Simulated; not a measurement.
Born–Oppenheimer molecular dynamics of AlH5OSSi (9 atoms, charge 0, multiplicity 1). It starts at the highest image of a converged band. Of that band: A structure lower than the last end lies on the path between it and the top, so the climb from that side starts below the end, which may itself be a saddle point or a shallow side well. Neighbouring images differ by up to 2.3 eV, so the band resolves the path poorly. A vibrational analysis at the climbing image gives one clearly imaginary mode, 872i cm⁻¹: a first-order saddle point.

All numbers below come from RKS B3LYP-D4/def2-SVP.

- ensemble: NVE (velocity Verlet)
- time step: 0.5 fs
- steps asked: 200
- starting velocities drawn for: 100 K
- seed: 12881

Frames 5 fs apart, positions in Å, forces in eV/Å.

Velocities at 35.0 fs (Å/ps):

```
Al 0.71 0.91 0.24
O -2.47 -1.54 1.12
Si 5.52 -0.20 -5.14
S -2.54 -0.15 2.28
H -7.60 5.81 -25.40
H 5.97 5.64 5.60
H -13.11 9.87 4.06
H -33.55 -8.76 61.77
H -4.63 -1.92 0.45
```

```xyz
9
Properties=species:S:1:pos:R:3:forces:R:3 time_fs=35.0 energy_less_start_eV=-0.344 T=480
Al -0.448 1.588 -1.575 -0.06 -0.01 -0.28
O 0.264 0.153 -0.997 -0.09 0.19 -0.31
Si 0.879 -1.135 -0.143 0.27 0.16 -0.01
S -0.844 -0.865 2.083 0.11 0.04 0.31
H -0.191 2.023 -3.095 0.01 -0.06 0.30
H -1.411 2.361 -0.591 -0.01 0.05 -0.01
H 1.789 -0.321 0.808 0.21 -0.14 -0.01
H -0.877 -2.068 1.488 -0.27 -0.34 0.06
H 0.222 -1.242 2.842 -0.17 0.12 -0.04
9
Properties=species:S:1:pos:R:3:forces:R:3 time_fs=40.0 energy_less_start_eV=-0.399 T=541
Al -0.445 1.593 -1.576 -0.09 0.08 -0.59
O 0.251 0.148 -0.995 -0.16 0.38 -0.49
Si 0.907 -1.136 -0.168 0.11 0.12 0.33
S -0.856 -0.865 2.096 -0.13 -0.72 -0.25
H -0.232 2.033 -3.147 -0.02 -0.22 0.77
H -1.378 2.393 -0.568 0.08 -0.01 -0.10
H 1.751 -0.290 0.827 0.22 -0.17 -0.04
H -1.084 -2.180 1.788 -0.20 0.43 0.16
H 0.194 -1.235 2.851 0.19 0.11 0.21
9
Properties=species:S:1:pos:R:3:forces:R:3 time_fs=45.0 energy_less_start_eV=-0.434 T=579
Al -0.442 1.598 -1.581 -0.27 -0.22 0.67
O 0.235 0.147 -0.999 0.06 0.11 -0.25
Si 0.937 -1.135 -0.191 -0.10 0.14 0.27
S -0.869 -0.870 2.107 -0.12 -1.38 0.07
H -0.274 2.002 -3.054 0.17 0.14 -0.60
H -1.330 2.424 -0.565 0.01 0.04 -0.01
H 1.764 -0.298 0.835 0.10 -0.11 -0.06
H -1.326 -2.201 2.109 0.32 1.18 -0.01
H 0.191 -1.201 2.894 -0.16 0.12 -0.07
9
Properties=species:S:1:pos:R:3:forces:R:3 time_fs=50.0 energy_less_start_eV=-0.441 T=587
Al -0.442 1.601 -1.582 -0.24 -0.02 0.38
O 0.221 0.148 -1.007 0.35 -0.27 0.14
Si 0.966 -1.133 -0.211 -0.30 0.04 -0.09
S -0.882 -0.883 2.119 0.35 0.65 -0.18
H -0.279 1.994 -3.071 0.13 0.08 -0.43
H -1.280 2.464 -0.563 -0.05 0.07 0.05
H 1.800 -0.330 0.831 -0.03 0.05 0.00
H -1.522 -2.007 2.436 -0.20 -0.58 0.06
H 0.163 -1.143 2.932 -0.01 -0.03 0.08
9
Properties=species:S:1:pos:R:3:forces:R:3 time_fs=55.0 energy_less_start_eV=-0.310 T=442
Al -0.444 1.605 -1.579 -0.09 0.43 -0.77
O 0.211 0.145 -1.013 0.45 -0.37 0.36
Si 0.992 -1.131 -0.232 -0.33 -0.08 -0.34
S -0.895 -0.894 2.130 -0.66 -0.51 0.53
H -0.255 2.002 -3.170 -0.06 -0.22 0.81
H -1.238 2.518 -0.554 0.01 -0.04 -0.07
H 1.831 -0.351 0.824 -0.12 0.15 0.02
H -1.714 -1.855 2.750 0.79 0.67 -0.64
H 0.130 -1.090 2.986 0.00 -0.02 0.10
9
Properties=species:S:1:pos:R:3:forces:R:3 time_fs=60.0 energy_less_start_eV=-0.303 T=435
Al -0.447 1.612 -1.583 0.04 0.05 -0.02
O 0.208 0.138 -1.014 0.30 -0.14 0.28
Si 1.015 -1.130 -0.256 -0.22 -0.02 -0.31
S -0.911 -0.907 2.144 0.24 0.20 0.43
H -0.242 1.967 -3.117 -0.02 -0.04 0.11
H -1.196 2.563 -0.559 -0.01 -0.08 -0.06
H 1.834 -0.338 0.820 -0.16 0.08 -0.04
H -1.762 -1.599 2.939 -0.03 -0.17 -0.20
H 0.092 -1.039 3.055 -0.12 0.11 -0.20
9
Properties=species:S:1:pos:R:3:forces:R:3 time_fs=65.0 energy_less_start_eV=-0.212 T=334
Al -0.449 1.619 -1.585 0.19 -0.59 1.03
O 0.210 0.128 -1.011 -0.01 0.27 0.00
Si 1.037 -1.129 -0.283 -0.12 0.02 -0.18
S -0.926 -0.920 2.162 -0.07 0.21 0.17
H -0.231 1.924 -3.053 0.10 0.21 -0.97
H -1.159 2.593 -0.576 -0.12 0.00 0.07
H 1.801 -0.306 0.808 -0.07 -0.02 0.00
H -1.810 -1.361 3.081 -0.23 -0.20 -0.15
H 0.041 -0.966 3.092 0.32 0.10 0.04
9
Properties=species:S:1:pos:R:3:forces:R:3 time_fs=70.0 energy_less_start_eV=-0.179 T=298
Al -0.450 1.621 -1.581 0.48 -0.45 -0.33
O 0.211 0.122 -1.008 -0.27 0.57 -0.27
Si 1.057 -1.127 -0.311 -0.06 0.01 -0.04
S -0.941 -0.931 2.181 -0.45 0.01 1.14
H -0.206 1.918 -3.153 -0.14 -0.06 0.49
H -1.147 2.620 -0.582 -0.08 -0.05 0.01
H 1.753 -0.279 0.797 0.07 -0.10 0.08
H -1.893 -1.174 3.172 0.57 0.03 -0.81
H 0.042 -0.869 3.122 -0.11 0.05 -0.27
9
Properties=species:S:1:pos:R:3:forces:R:3 time_fs=75.0 energy_less_start_eV=-0.158 T=275
Al -0.446 1.620 -1.579 0.34 -0.25 -0.48
O 0.208 0.124 -1.008 -0.19 0.41 -0.28
Si 1.077 -1.126 -0.339 -0.11 0.16 0.06
S -0.958 -0.941 2.207 0.75 0.14 -0.73
H -0.209 1.904 -3.170 -0.15 -0.07 0.66
H -1.153 2.634 -0.585 0.00 -0.14 -0.07
H 1.719 -0.275 0.801 0.12 -0.17 0.06
H -1.897 -0.988 3.127 -0.76 -0.13 0.74
H 0.033 -0.761 3.104 0.00 0.04 0.05
9
Properties=species:S:1:pos:R:3:forces:R:3 time_fs=80.0 energy_less_start_eV=-0.154 T=271
Al -0.440 1.616 -1.579 -0.07 -0.23 0.72
O 0.203 0.132 -1.013 0.19 -0.11 -0.01
Si 1.096 -1.123 -0.367 -0.26 0.30 0.03
S -0.972 -0.951 2.230 -0.64 0.07 0.48
H -0.242 1.881 -3.067 0.09 0.20 -0.83
H -1.163 2.618 -0.601 -0.04 -0.04 0.06
H 1.712 -0.311 0.818 0.09 -0.14 -0.02
H -1.992 -0.827 3.167 0.72 -0.11 -0.54
H 0.019 -0.641 3.092 -0.08 0.05 0.10
9
Properties=species:S:1:pos:R:3:forces:R:3 time_fs=85.0 energy_less_start_eV=-0.193 T=313
Al -0.434 1.610 -1.576 -0.23 0.20 -0.12
O 0.201 0.138 -1.018 0.51 -0.45 0.23
Si 1.112 -1.117 -0.395 -0.33 0.13 -0.05
S -0.990 -0.960 2.255 0.37 0.04 0.12
H -0.261 1.896 -3.107 0.05 0.08 -0.16
H -1.182 2.592 -0.604 -0.05 0.03 0.11
H 1.726 -0.377 0.833 0.04 0.02 -0.05
H -1.975 -0.690 3.131 -0.14 0.02 0.09
H -0.016 -0.513 3.097 -0.23 -0.06 -0.18
9
Properties=species:S:1:pos:R:3:forces:R:3 time_fs=90.0 energy_less_start_eV=-0.154 T=270
Al -0.430 1.606 -1.573 -0.36 0.61 -0.99
O 0.206 0.139 -1.019 0.50 -0.27 0.23
Si 1.126 -1.111 -0.423 -0.20 -0.27 -0.01
S -1.005 -0.969 2.281 0.02 -0.10 0.00
H -0.268 1.929 -3.185 -0.03 -0.14 0.85
H -1.210 2.568 -0.584 0.06 -0.07 -0.03
H 1.750 -0.439 0.837 -0.01 0.15 -0.06
H -1.982 -0.545 3.102 -0.30 0.00 -0.01
H -0.087 -0.391 3.072 0.30 0.08 0.03
```

Of the whole run (100 fs, mean temperature of the second half 337 K): The conserved energy stayed within 0.045 meV per atom of its start (net change 0.036 meV per atom), so the integration is sound. The system heated up, since it started high on the potential surface and ran downhill. A run of 0.1 ps of so small a system gives no equilibrium averages. The orbitals stay closed-shell, which can raise the energy where a bond breaks towards radicals; this wasn't checked here.

The run took 6.5 min on 2 threads of Intel(R) Xeon(R) Platinum 8375C CPU @ 2.90GHz (Ice Lake), on a shared host, peak memory 0.24 GiB.
